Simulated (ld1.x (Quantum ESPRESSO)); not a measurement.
# PBEsol ultrasoft dataset for Th (Z = 90), fully relativistic all-electron reference.

ld1.x (Quantum ESPRESSO) 7.5 input, shortened:

```
&input
   title='Th', zed=90., rel=2, dft='PBESOL', iswitch=3,
   config='[Rn] 5f0 6d2 7s1.5 7p0', rel_dist='average'
 /
 &inputp
   pseudotype=3, tm=.true., lloc=-2, rcloc=2.70,
   nlcc=.true., new_core_ps=.true.,
   which_augfun='PSQ', rmatch_augfun_nc=.true.
 /
8
6S  1  0   2.00   0.00  2.30  2.60  0.0
7S  2  0   1.50   0.00  2.30  2.60  0.0
6P  2  1   6.00   0.00  2.40  2.75  0.0
7P  3  1   0.00   0.00  2.40  2.75  0.0
5D  3  2  10.00   0.00  1.30  1.55  0.0
6D  4  2   2.00   0.00  1.30  1.55  0.0
5F  4  3   0.00   0.00  1.40  1.65  0.0
5F  4  3   0.00  -0.10  1.40  1.65  0.0
 &test
   configts(1)='5d10 5f0 6s2 6p6 6d2 7s1.5 7p0'
 /
```

Open shells are filled in proportion to 2j + 1 (rel_dist='average').

All-electron outer shells of the reference configuration (PBEsol, scalar-relativistic, ld1.x):

```csv
shell,level (eV),outermost node (bohr),outermost maximum (bohr)
5s,-286.14,0.39,0.66
5p,-193.39,0.42,0.73
5d,-93.77,0.44,0.83
6s,-48.85,0.81,1.40
6p,-26.24,0.93,1.67
7s,-6.91,1.81,3.45
5f,-6.72,0.46,1.15
6d,-5.80,1.12,2.40
7p,-3.27,2.26,4.60
```

**Question.** Is the overlap operator S = 1 + Σ q|β⟩⟨β| positive definite (Bessel basis up to 400 Ry)?

**Answer.** Yes: its lowest eigenvalue is 0.05 (s channel).

Its largest configuration-test error is -22 meV (5d10 5f0 6s2 6p6 6d2 7s0 7p0). Test run stopped at test 4 of 7 (negative rho).

A Bessel basis up to 400 Ry misses an occupied level by 0.24 Ry, so cutoffs and ghosts were not judged.

The run behind this took 6.7 s of wall time on one thread (processor not recorded).
